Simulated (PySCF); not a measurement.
Mayer bond orders and bond lengths

Compound: Mo(NMe3)(CO)5, C8H9MoNO5 (singlet state).
Cartesian coordinates in Å at the PBE0-D3(BJ)/def2-SVP level; atoms count from 1:
```
atom  x, y, z in Å
Mo1   -0.0138    0.0023   -1.3450
N2    -0.0069    0.0031    1.0483
C3     0.3070    1.3417    1.5581
C4    -1.3186   -0.4052    1.5622
C5     1.0035   -0.9360    1.5479
H6     0.3445    1.3435    2.6646
H7    -0.4590    2.0563    1.2318
H8     1.2805    1.6705    1.1704
H9    -2.0853    0.3120    1.2431
H10   -1.5815   -1.3968    1.1708
H11   -1.3124   -0.4476    2.6684
H12    0.7864   -1.9508    1.1914
H13    1.9993   -0.6475    1.1885
H14    1.0157   -0.9449    2.6547
C15    0.0212   -0.0388   -3.3146
O16    0.0443   -0.0657   -4.4657
C17    2.0245    0.0812   -1.3807
O18    3.1670    0.1339   -1.4620
C19   -2.0498   -0.0427   -1.4648
O20   -3.1879   -0.0585   -1.6008
C21   -0.0847    2.0364   -1.4747
O22   -0.1308    3.1729   -1.6175
C23    0.0306   -2.0378   -1.3703
O24    0.0485   -3.1819   -1.4438
```

Bond orders from the PBE0/pcSseg-1 (def2-TZVP on Mo) density (PySCF). Geometry: PBE0-D3(BJ)/def2-SVP; no solvent, vibrations or thermal averaging. Atoms past krypton carry effective core potentials; spin–orbit coupling is left out.

**Question.** Give the Mayer order of every bond between heavy atoms, beside its length.

**Answer.** 
```json
{"bond": "Mo1–N2", "length (Å)": "2.393", "Mayer order": "0.206"}
{"bond": "Mo1–C15", "length (Å)": "1.970", "Mayer order": "1.152"}
{"bond": "Mo1–C17", "length (Å)": "2.040", "Mayer order": "0.918"}
{"bond": "Mo1–C19", "length (Å)": "2.040", "Mayer order": "0.916"}
{"bond": "Mo1–C21", "length (Å)": "2.039", "Mayer order": "0.918"}
{"bond": "Mo1–C23", "length (Å)": "2.041", "Mayer order": "0.917"}
{"bond": "N2–C3", "length (Å)": "1.466", "Mayer order": "0.927"}
{"bond": "N2–C4", "length (Å)": "1.467", "Mayer order": "0.927"}
{"bond": "N2–C5", "length (Å)": "1.467", "Mayer order": "0.927"}
{"bond": "C15–O16", "length (Å)": "1.152", "Mayer order": "2.160"}
{"bond": "C17–O18", "length (Å)": "1.147", "Mayer order": "2.192"}
{"bond": "C19–O20", "length (Å)": "1.146", "Mayer order": "2.201"}
{"bond": "C21–O22", "length (Å)": "1.146", "Mayer order": "2.201"}
{"bond": "C23–O24", "length (Å)": "1.147", "Mayer order": "2.192"}
```

By pair of heavy elements: C–Mo: lowest Mo1–C19, Mo1–C23, Mo1–C17 and 1 more (0.916, 2.040 Å), highest Mo1–C15 (1.152, 1.970 Å). C–N: all 3 within 0.02 of one another (0.927 to 0.927). C–O: lowest C15–O16 (2.160, 1.152 Å), highest C19–O20 and C21–O22 (2.201, 1.146 Å). Bonds named together lie within 0.004.

**Question.** And the bonds to hydrogen?

**Answer.** C–H: 0.95 to 0.96 (9 bonds).

**Question.** Sum the orders of all bonds at each heavy atom with more than one neighbour.

**Answer.** Mo1 5.027, N2 2.987, C3 3.783, C4 3.783, C5 3.786, C15 3.312, C17 3.110, C19 3.117, C21 3.119, C23 3.109. Orders between atoms that aren't bonded are not in these sums.

For a closed shell the Mayer order of atoms A and B is Σ (PS)μν (PS)νμ over the basis functions μ on A and ν on B, with P the density and S the overlap matrix.

Timing: the PBE0/pcSseg-1 Mo:def2-TZVP NMR shielding run behind this (24 atoms in its input) needed 97 s (wall time) on 2 threads of AMD EPYC 7R43, with a peak memory of 2.5 GiB. The host was shared with other jobs, which can slow a run.
